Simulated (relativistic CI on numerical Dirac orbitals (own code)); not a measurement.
Ac XLVII: q coefficients and field-shift factors

These numbers are calculated, not measured: Dirac-Coulomb-Breit CI, separate exchange-only KLI orbitals for each configuration, derivatives by finite differences, unscaled Slater integrals, QED left out (own radial code, finite nucleus).

Configurations in the expansion (outside the closed core [Ar] 3d10): 4s2 4p6 4d7, 4s2 4p6 4d6 4f, 4s2 4p5 4d8, 4s2 4p4 4d9, 4s 4p6 4d8, 4p6 4d9, 4s 4p5 4d9, 4s2 4p6 4d6 5s. Levels of other configurations are missing.

With x = (α/α₀)² − 1 an excitation energy changes as ω = ω₀ + qx; K = 2q/ω₀ is the relative enhancement. Terms are leading LS components, so labels can repeat. The field-shift factor is F = δν/δ⟨r²⟩ for the transition from the lowest level.

Lowest level 4s2 4p6 4d7 4F_9/2.

| Level | ω₀ (cm⁻¹) | q (cm⁻¹) | K | F (GHz/fm²) |
| --- | --- | --- | --- | --- |
| 4s2 4p6 4d7 2P_3/2 | 47727 | 2557 | 0.107 | -1.95 |
| 4s2 4p6 4d7 2D_5/2 | 79000 | 8432 | 0.213 | 0.498 |
| 4s2 4p6 4d7 4F_7/2 | 360881 | 388700 | 2.15 | 24.4 |
| 4s2 4p6 4d7 4F_9/2 | 392253 | 383600 | 1.96 | 24.6 |
| 4s2 4p6 4d7 4P_3/2 | 399307 | 390300 | 1.96 | 24.4 |
| 4s2 4p6 4d7 4P_5/2 | 409728 | 393100 | 1.92 | 24.7 |
| 4s2 4p6 4d7 2P_1/2 | 413600 | 389300 | 1.88 | 22.4 |
| 4s2 4p6 4d7 2H_11/2 | 430877 | 383800 | 1.78 | 25.6 |
| 4s2 4p6 4d7 2F_7/2 | 455425 | 391200 | 1.72 | 24.7 |
| 4s2 4p6 4d7 2F_5/2 | 469724 | 383800 | 1.63 | 24.6 |
| 4s2 4p6 4d7 2D_3/2 | 543510 | 390900 | 1.44 | 26 |
| 4s2 4p6 4d7 4F_5/2 | 752373 | 773800 | 2.06 | 48.2 |
| 4s2 4p6 4d7 4P_3/2 | 768128 | 777400 | 2.02 | 47.5 |

At this charge energies of transitions that change n are usually good to better than 1 %, and those within a shell (Δn = 0) to a few per cent.
